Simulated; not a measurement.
Minus the highest occupied eigenvalue as an estimate of the ionisation energy, Zn to Zn19+. The LB94 potential has the -1/r tail that LDA and GGA lack but no energy functional. Calculated with a radial shooting solver on a logarithmic mesh with Libxc functionals: Dirac Kohn-Sham, LB94 model potential, spin-unpolarised, spherical densities, finite nucleus; open shells fill j = l - 1/2 first; Fermi nuclear charge, rms radius 3.9283 fm.

\begin{tabular}{lrrrrrr}
species & configuration & HOMO & -e(HOMO) (eV) & <r> (bohr) & IE, NIST (eV) & kind \\ \hline
Zn & [Ar] 3d10 4s2 & 4s1/2 & 10.588 & 2.48 & 9.394 & exp. \\
Zn+ & [Ar] 3d10 4s1 & 4s1/2 & 20.016 & 2.26 & 17.964 & exp. \\
Zn2+ & [Ar] 3d10 & 3d5/2 & 40.557 & 0.871 & 39.723 & exp. \\
Zn3+ & [Ar] 3d9 & 3d5/2 & 61.512 & 0.816 & 59.57 & exp. \\
Zn4+ & [Ar] 3d8 & 3d5/2 & 84.972 & 0.772 & 83 & semi-emp. \\
Zn5+ & [Ar] 3d7 & 3d5/2 & 110.69 & 0.735 & 108 & semi-emp. \\
Zn6+ & [Ar] 3d6 & 3d5/2 & 138.49 & 0.703 & 134 & semi-emp. \\
Zn7+ & [Ar] 3d5 & 3d5/2 & 168.26 & 0.674 & 174 & semi-emp. \\
Zn8+ & [Ar] 3d4 & 3d3/2 & 200.51 & 0.647 & 203 & semi-emp. \\
Zn9+ & [Ar] 3d3 & 3d3/2 & 234.06 & 0.624 & 238 & theory \\
Zn10+ & [Ar] 3d2 & 3d3/2 & 269.37 & 0.604 & 274.4 & semi-emp. \\
Zn11+ & [Ar] 3d1 & 3d3/2 & 306.39 & 0.585 & 311 & semi-emp. \\
Zn12+ & [Ar] & 3p3/2 & 414.78 & 0.610 & 418 & semi-emp. \\
Zn13+ & [Ne] 3s2 3p5 & 3p3/2 & 452.12 & 0.599 & 453.4 & semi-emp. \\
Zn14+ & [Ne] 3s2 3p4 & 3p3/2 & 490.39 & 0.589 & 491 & semi-emp. \\
Zn15+ & [Ne] 3s2 3p3 & 3p3/2 & 529.56 & 0.579 & 540 & semi-emp. \\
Zn16+ & [Ne] 3s2 3p2 & 3p1/2 & 574.82 & 0.564 & 578 & semi-emp. \\
Zn17+ & [Ne] 3s2 3p1 & 3p1/2 & 616.13 & 0.555 & 613 & semi-emp. \\
Zn18+ & [Ne] 3s2 & 3s1/2 & 699.51 & 0.561 & 698 & semi-emp. \\
Zn19+ & [Ne] 3s1 & 3s1/2 & 741.29 & 0.553 & 737.37 & semi-emp. \\
\end{tabular}

Reference values: NIST Atomic Spectra Database (exp. = measured, semi-emp. = semi-empirical, theory = theoretical value adopted there). Spin polarisation and multiplet splitting are left out.

Beside tabulated values, note that spin-unpolarised runs miss the spin-polarisation part of the exchange energy of open shells.

Timing: 20 timed runs behind this took 0.05 to 3.5 s of wall time each (median 0.08 s), on one thread (processor not recorded).
